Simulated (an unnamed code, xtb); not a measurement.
One start relaxed at several levels (xtb for GFN2-xTB, else the unnamed code in def2-TZVP; the unnamed code runs restricted): C2H6Cl2Si (intended: SMILES C[Si@H](Cl)CCl), force-field geometry of the drawing.

```xyz
11

C      0.2078    -1.3721     0.8400
Si    -0.4942     0.2923     0.3706
Cl    -2.5166     0.0756    -0.1283
C      0.4478     0.9706    -1.0924
Cl    -0.1613     2.5917    -1.4963
H      1.2786    -1.2593     1.1066
H      0.1113    -2.0690    -0.0177
H     -0.3496    -1.7759     1.7099
H     -0.3634     1.2140     1.5086
H      1.5256     1.0356    -0.8380
H      0.3140     0.2964    -1.9632
```
Charge 0, spin multiplicity 1.

Bonds are judged by distance (1.2 times the sum of covalent radii, 1.32 for bridging hydrogen, 1.5 where pieces are held stiffly; atoms across a flat four-ring of two O, N, S or halogen bridges, and doubly bridged s-block atoms, are not joined).

```tsv
level	first stationary point	lowering from it (kcal/mol)	final structure	point group	Cl–Si bonds (Å)	C–Cl bonds (Å)	C–Si bonds (Å)	lowest mode (cm⁻¹)	rough cost (core-s, shared machine)
GFN2-xTB	minimum	0.0	same bonds	C1	2.013	1.789	1.899 to 1.918	43	-
PBE	minimum	0.0	same bonds	C1	2.074	1.800	1.872 to 1.892	61	400
B3LYP (VWN5)	minimum	0.0	same bonds	C1	…	…	…	62	500
```

Q: Estimate the withheld B3LYP (VWN5) entries.

A: 
- B3LYP (VWN5), Cl–Si bonds (Å): 2.072
- B3LYP (VWN5), C–Cl bonds (Å): 1.806
- B3LYP (VWN5), C–Si bonds (Å): 1.867 to 1.887

GFN2-xTB: Another start of this set ends 0.61 kcal/mol lower at this level (same bonds; that end against this one: another conformation, Cl–C–Si–Cl torsions 178° against 67°; C1).
PBE: Another start of this set ends 1.62 kcal/mol lower at this level (same bonds; that end against this one: another conformation, C–Si–C–Cl torsions 63° against 174°; C1).
B3LYP (VWN5): Another start of this set ends 1.61 kcal/mol lower at this level (same bonds; that end against this one: another conformation, C–Si–C–Cl torsions 63° against 174°; C1).
